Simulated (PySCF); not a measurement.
(CF3)3COH, C₄HF₉O.
Numbering: `[OH:1][C:2]([C:3]([F:4])([F:5])[F:6])([C:7]([F:8])([F:9])[F:10])[C:11]([F:12])([F:13])[F:14]` (hydrogens: H15 on O1)

The same species was optimised twice, with GFN2-xTB and with PBE0-D3(BJ)/def2-SVP (PySCF), and the same property calculations (PySCF, gas phase) were run on both structures.

| coordinate | GFN2-xTB | PBE0-D3(BJ)/def2-SVP | change |
| --- | --- | --- | --- |
| C3–F5 (Å) | 1.327 | 1.322 | -0.005 |
| C11–F14 (Å) | 1.325 | 1.320 | -0.005 |
| C2–C11 (Å) | 1.555 | 1.551 | -0.004 |
| C7–F10 (Å) | 1.327 | 1.323 | -0.004 |
| O1–C2 (Å) | 1.383 | 1.380 | -0.003 |
| C11–F12 (Å) | 1.332 | 1.329 | -0.003 |
| C2–C3 (Å) | 1.559 | 1.555 | -0.004 |
| C7–F8 (Å) | 1.326 | 1.323 | -0.003 |
| C2–C7 (Å) | 1.559 | 1.556 | -0.003 |
| C3–F4 (Å) | 1.326 | 1.324 | -0.002 |
| C3–F6 (Å) | 1.339 | 1.337 | -0.002 |
| C7–F9 (Å) | 1.339 | 1.337 | -0.002 |
| C11–F13 (Å) | 1.326 | 1.326 | 0.000 |
| C2–C3–F4 (°) | 113.4 | 112.3 | -1.1 |
| C2–C3–F5 (°) | 111.4 | 110.3 | -1.1 |
| F12–C11–F14 (°) | 107.8 | 108.8 | +1.0 |
| C3–C2–C7 (°) | 109.3 | 110.3 | +1.0 |
| C2–C7–F8 (°) | 113.4 | 112.4 | -1.0 |
| F4–C3–F5 (°) | 108.1 | 109.0 | +0.9 |
| O1–C2–C7 (°) | 110.5 | 109.6 | -0.9 |
| C2–C11–F14 (°) | 111.2 | 110.4 | -0.8 |
| O1–C2–C3–F4 (°) | 178 | -167 | +15 |
| O1–C2–C7–F8 (°) | -176 | -162 | +14 |
| O1–C2–C11–F12 (°) | -179 | -166 | +13 |

Rotational constants: A = 821.0, B = 815.1, C = 588.1 MHz (GFN2-xTB) against A = 825.5, B = 823.4, C = 593.1 MHz (PBE0-D3(BJ)/def2-SVP).

On the GFN2-xTB structure: HOMO (eV) -10.03 [PBE0/pcSseg-1]; LUMO (eV) 0.46 [PBE0/pcSseg-1]; dipole (D) 1.66 [PBE0/pcSseg-1]; GIAO shielding of O1 (ppm) 295.7 [PBE0/pcSseg-1]; GIAO shielding of C2 (ppm) 107.7 [PBE0/pcSseg-1]; GIAO shielding of C3/C7/C11 (mean) (ppm) 57.2 [PBE0/pcSseg-1]; GIAO shielding of F4 (×9) (mean) (ppm) 258.1 [PBE0/pcSseg-1].

Task: What do these properties become on the PBE0-D3(BJ)/def2-SVP structure?

Result: 
```json
{"property": "HOMO (eV)", "level": "PBE0/pcSseg-1", "on GFN2-xTB": "-10.03", "on PBE0-D3(BJ)/def2-SVP": "-9.92", "change": "+0.11"}
{"property": "LUMO (eV)", "level": "PBE0/pcSseg-1", "on GFN2-xTB": "0.46", "on PBE0-D3(BJ)/def2-SVP": "0.66", "change": "+0.20"}
{"property": "dipole (D)", "level": "PBE0/pcSseg-1", "on GFN2-xTB": "1.66", "on PBE0-D3(BJ)/def2-SVP": "1.53", "change": "-0.13"}
{"property": "energy, GFN2-xTB geometry as zero (kcal/mol)", "level": "PBE0/pcSseg-1", "on GFN2-xTB": "0.0", "on PBE0-D3(BJ)/def2-SVP": "-1.1", "change": "-1.1"}
{"property": "GIAO shielding of O1 (ppm)", "level": "PBE0/pcSseg-1", "on GFN2-xTB": "295.7", "on PBE0-D3(BJ)/def2-SVP": "292.2", "change": "-3.5"}
{"property": "GIAO shielding of C2 (ppm)", "level": "PBE0/pcSseg-1", "on GFN2-xTB": "107.7", "on PBE0-D3(BJ)/def2-SVP": "106.4", "change": "-1.3"}
{"property": "GIAO shielding of C3/C7/C11 (mean) (ppm)", "level": "PBE0/pcSseg-1", "on GFN2-xTB": "57.2", "on PBE0-D3(BJ)/def2-SVP": "58.1", "change": "+0.9"}
{"property": "GIAO shielding of F4 (×9) (mean) (ppm)", "level": "PBE0/pcSseg-1", "on GFN2-xTB": "258.1", "on PBE0-D3(BJ)/def2-SVP": "262.7", "change": "+4.6"}
```

The heavy atoms differ by 0.231 Å rms after alignment. Among bonds between heavy atoms C2–C3, C2–C11, C3–F5, C7–F10 and C11–F14 change most and about equally (-0.005 to -0.004 Å). Changes are differences of the printed values. Neither structure is proved a minimum here.

Conformer computed: `[OH:1][C:2]([C:3]([F:4])([F:5])[F:6])([C:7]([F:8])([F:9])[F:10])[C:11]([F:12])([F:13])[F:14]`: O1–C2–C3–F4 -167°, O1–C2–C7–F8 -162°, O1–C2–C11–F12 -166°, H–O1–C2–C3 -68°.

Wall-clock times with 15 atoms in the input: PBE0/pcSseg-1 NMR shielding (2 runs), 28 to 56 s each on 1 to 2 threads; PBE0-D3(BJ)/def2-SVP geometry optimisation, 3.3 min on 2 threads. They ran on Intel Xeon 6975P-C (where recorded). Each time covers all that its run computed. Some hosts were shared, so the times are rough.
